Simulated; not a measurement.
Isoelectronic series with 25 electrons, all held in the configuration [Ar] 3d7, which need not be the ground one along the series. Calculated with a radial shooting solver on a logarithmic mesh with Libxc functionals: non-relativistic Kohn-Sham, r2SCAN, spin-polarised, spherical densities, point nucleus; open shells are filled with parallel spins first (spin-orbit coupling, left out, can overturn this in heavy ions); meta-GGA in the generalised Kohn-Sham scheme. Total energies (hartree) and mean radii <r> (bohr):

| ion | E (hartree) | 3d down | 3d up |
|---|---|---|---|
| Au54+ | -15375.9796 | 0.1611 | 0.1607 |
| Hg55+ | -15795.3576 | 0.1587 | 0.1583 |
| Tl56+ | -16220.4029 | 0.1563 | 0.1559 |
| Pb57+ | -16651.1157 | 0.1540 | 0.1536 |
| Bi58+ | -17087.4958 | 0.1517 | 0.1514 |
| Po59+ | -17529.5432 | 0.1496 | 0.1492 |
| At60+ | -17977.2580 | 0.1474 | 0.1471 |
| Rn61+ | -18430.6400 | 0.1454 | 0.1451 |
| Fr62+ | -18889.6893 | 0.1434 | 0.1431 |
| Ra63+ | -19354.4058 | 0.1414 | 0.1411 |
| Th65+ | -20300.8404 | 0.1377 | 0.1374 |
| Pa66+ | -20782.5584 | 0.1359 | 0.1356 |
| U67+ | -21269.9436 | 0.1342 | 0.1339 |
| Np68+ | -21762.9960 | 0.1325 | 0.1322 |
| Pu69+ | -22261.7154 | 0.1308 | 0.1306 |
| Am70+ | -22766.1020 | 0.1292 | 0.1289 |

Estimate the row of Ac64+.

Answer. E (hartree) -19824.7895; 3d down 0.1396; 3d up 0.1393.

Run times: 17 timed runs behind this needed 0.07 to 2.6 s of wall time each (median 0.08 s), on one thread of Arm Neoverse V2. The hosts were shared, so the times are rough.
